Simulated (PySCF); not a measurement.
Functional benchmark on one molecule

Molecule: benzylamine (NCc1ccccc1, C₇H₉N).

Bonds (- single, = double, # triple, : aromatic): N1-C2, C2-C3, C3:C4, C4:C5, C5:C6, C6:C7, C7:C8, C8:C3. N1 carries H9, H10; C2 carries H11, H12; C4 carries H13; C5 carries H14; C6 carries H15; C7 carries H16; C8 carries H17.

Geometry PBE0-D3(BJ)/def2-SVP throughout; GIAO in PySCF 2.14.0 with density-fitted response routines, gas phase, one conformer, non-relativistic; equivalent atoms averaged; basis pcSseg-1.

Reference values (estimated from measurements, as parent shift plus tabulated substituent increments; solution, not stated per compound (mostly CDCl3 or CCl4); Pretsch, Buehlmann, Badertscher, Structure Determination of Organic Compounds, 4th ed. (2009)): δ(C4/C8) = 127.1 ppm, δ(C5/C7) = 128.3 ppm, δ(C6) = 126.5 ppm. Computed shifts are taken against TMS, calculated as an isolated molecule at each level.

Task: How do the functionals HF, PBE, BLYP, KT3, B97-D, B3LYP, PBE0, mPW1PW91, B97-2 perform against the reference? Times are CPU seconds on 1 thread of an x86-64 server CPU, shared host; the GGAs took longer than the global hybrids here, which isn't the general rule, and the cause wasn't traced.

Result: 
```csv
functional,kind,C4/C8,C5/C7,C6,mean abs. error C,core-s
HF,Hartree–Fock,134.9,137.2,134.0,8.1,9.5
PBE,GGA,130.5,132.4,129.8,3.6,28
BLYP,GGA,131.1,133.0,130.4,4.2,30
KT3,GGA,120.9,122.6,120.4,6.0,28
B97-D,GGA,126.3,128.2,125.7,0.6,30
B3LYP,global hybrid,133.5,135.2,132.7,6.5,18
PBE0,global hybrid,133.1,134.8,132.3,6.1,18
mPW1PW91,global hybrid,133.1,134.8,132.3,6.1,16
B97-2,global hybrid,130.0,131.6,129.2,3.0,18
```

For ¹³C the closest is B97-D (0.6 ppm) and the furthest HF (8.1 ppm). One molecule is a small sample, and vibrational and solvent effects are absent from the calculation.
